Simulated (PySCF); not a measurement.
**NMR parameters of Mo(CNtBu)(CO)5**

Mo(CNtBu)(CO)5, C10H9MoNO5, point group C1.

Cartesian coordinates in Å; atom numbers follow the order of the lines, from 1:
```xyz
26

Mo   -0.0084   -0.0106   -2.6330
C    -0.0183   -0.0003   -0.5223
N    -0.0217    0.0047    0.6484
C    -0.0094    0.0099    2.0783
C     1.4472    0.1027    2.5394
C    -0.8095    1.2239    2.5561
C    -0.6517   -1.2918    2.5631
H     1.9149    1.0262    2.1687
H     1.4873    0.1067    3.6383
H     2.0280   -0.7551    2.1712
H    -0.8162    1.2535    3.6552
H    -1.8488    1.1699    2.2014
H    -0.3618    2.1565    2.1836
H    -0.0906   -2.1632    2.1961
H    -1.6893   -1.3699    2.2075
H    -0.6562   -1.3158    3.6623
C     0.0061   -0.0204   -4.6623
O     0.0170   -0.0257   -5.8085
C     2.0368   -0.0093   -2.6042
O     3.1808   -0.0124   -2.5843
C    -2.0546   -0.0156   -2.6283
O    -3.1989   -0.0169   -2.6203
C    -0.0165    2.0353   -2.6272
O    -0.0195    3.1797   -2.6215
C     0.0017   -2.0560   -2.6050
O     0.0100   -3.2000   -2.5827
```

GIAO calculations in PySCF 2.14 on the PBE0-D3(BJ)/def2-SVP structure: isolated species, scalar relativity only through the core potential, equivalent atoms averaged; basis pcSseg-1 (def2-TZVP on Mo).

Q: Give the isotropic shieldings (ppm) with PBE0, wB97X-D.

A: 
| atoms | environment | PBE0 | wB97X-D |
| --- | --- | --- | --- |
| O18 | oxygen bonded to C | -88.2 | -90.2 |
| O20/O22/O24/O26 | oxygen bonded to C | -85.3 | -87.6 |
| N3 | nitrogen bonded to 2 C | 47.5 | 44.2 |
| C17 | carbon bonded to Mo, O | -34.3 | -36.7 |
| C19/C21/C23/C25 | carbon bonded to Mo, O | -33.2 | -35.4 |
| C2 | carbon bonded to Mo, N | 14.4 | 12.3 |
| C4 | carbon bonded to 3 C, N | 130.9 | 131.3 |
| C5/C6/C7 | carbon bonded to C, 3 H | 152.1 | 151.8 |
| H8/H9/H10/H11/H12/H13/H14/H15/H16 | hydrogen on a carbon bonded to C | 29.80 | 29.92 |
| HOMO–LUMO gap (eV) | – | 5.13 | 8.33 |

Q: And the chemical shifts, against references computed in the same way?

A: 
```csv
atoms,"nucleus, reference",PBE0,wB97X-D
O18,"$^{17}$O, H2O",422.8,423.4
O20/O22/O24/O26,"$^{17}$O, H2O",419.8,420.7
N3,"$^{15}$N, NH3",218.2,219.8
C17,"$^{13}$C, TMS",218.7,221.2
C19/C21/C23/C25,"$^{13}$C, TMS",217.6,219.9
C2,"$^{13}$C, TMS",170.0,172.3
C4,"$^{13}$C, TMS",53.5,53.3
C5/C6/C7,"$^{13}$C, TMS",32.4,32.7
H8/H9/H10/H11/H12/H13/H14/H15/H16,"$^{1}$H, TMS",1.46,1.46
```

Q: Which part of the shielding of O18 depends on the functional?

A: Diamagnetic: PBE0 398, wB97X-D 399 ppm; paramagnetic: PBE0 -487, wB97X-D -489 ppm. The diamagnetic part, set mainly by inner electrons, hardly moves; the paramagnetic part goes with low-lying magnetically allowed excitations and carries the spread.

Mo is described by an effective core potential, so it has no shielding of its own here; spin–orbit effects on the atoms bonded to it, which can be large, are absent, and the values of these neighbours are rough. Unscaled 17O shifts of doubly bonded oxygen tend to come out too high, by tens of ppm or more. Experimental scales use liquid or dissolved standards, which lie at an offset from isolated NH3 (liquid NH3: subtract about 20 ppm) and H2O (liquid H2O: subtract about 36 ppm). Unscaled 15N shifts of sp2 nitrogen often come out too high even then, by a few to some tens of ppm.

Wall-clock times with 26 atoms in the input: PBE0/pcSseg-1 Mo:def2-TZVP NMR shielding, 77 s; wB97X-D/pcSseg-1 Mo:def2-TZVP NMR shielding, 84 s. They ran on 2 threads of AMD EPYC 9R45. This isn't a like-for-like benchmark. The hosts were shared with other jobs.
